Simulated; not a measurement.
Consider the redistribution: `[CH3][Cd][Br]` + `FC[SiH2]O[SiH3]` → `[F][Cd][Br]` + `CC[SiH2]O[SiH3]`.

Isolated molecules relaxed with PBE0-D4/def2-TZVP; ΔE leaves out vibrations. CBS: MP2 limit from def2 TZ/QZ plus the TZ coupled-cluster correction, frozen cores. Functionals use def2-TZVPP. B3LYP here is the variant with VWN-RPA as its local correlation; programs differ in this. Elements past krypton have def2 core potentials. For Br, Cd outer-core shells are correlated without core-valence functions, which leaves a few kJ/mol of doubt a bond. Scalar relativity is left out up to krypton. Each species was taken in one conformer, which may not be the lowest.

Q: Is it downhill or uphill in electronic energy at CCSD(T)/CBS, and by how much? (Estimate.)

A: the program gave: Downhill: ΔE = -25.1 kcal/mol.

Q: What do these levels give: PBE-D4, r2SCAN-D4, B3LYP-D4, ωB97X-V, PBE, r2SCAN, MP2/def2-TZVPP, CCSD/def2-TZVPP, CCSD(T)/def2-TZVPP, SCS-MP2/def2-QZVPP, MP2/CBS(def2), CCSD/CBS(def2)? (Best estimate.)

A: The calculation gave: PBE-D4 -22.2, r2SCAN-D4 -23.4, B3LYP-D4 -22.7, ωB97X-V -24.2, PBE -21.5, r2SCAN -23.1, MP2/def2-TZVPP -21.7, CCSD/def2-TZVPP -22.8, CCSD(T)/def2-TZVPP -22.2, SCS-MP2/def2-QZVPP -24.4, MP2/CBS(def2) -24.6, CCSD/CBS(def2) -25.7 kcal/mol.

Largest T1 diagnostic among the species: 0.014.

The D4 term adds −1.1 kcal/mol with B3LYP and −0.6 kcal/mol with PBE0; it sums over pairs of atoms, weighted by their polarisabilities, and B3LYP, whose exchange is more repulsive, gets the larger term. In def2-TZVPP, CCSD(T) changes the Hartree–Fock value by +3.6 kcal/mol (the triples alone add +0.6 kcal/mol) and MP2 changes it by +4.1 kcal/mol. From PBE to PBE0 (25 % exact exchange), in def2-TZVPP and without D4, ΔE moves by −1.0 kcal/mol.

Wall times of runs on species here (3 to 15 atoms): PBE-D4/def2-TZVPP single point (4 runs), 0.85 to 2.8 s each on 2 to 4 threads, plus one NVIDIA H100 GPU for one of the runs; CCSD(T)/def2-TZVPP single point (4 runs), 3.6 s to 3.9 min each on 2 to 4 threads, plus one NVIDIA H100 GPU for one of the runs. They ran on various AMD EPYC and Arm Neoverse processors (where recorded). Some hosts and some GPUs were shared with other jobs. The program was a development build.
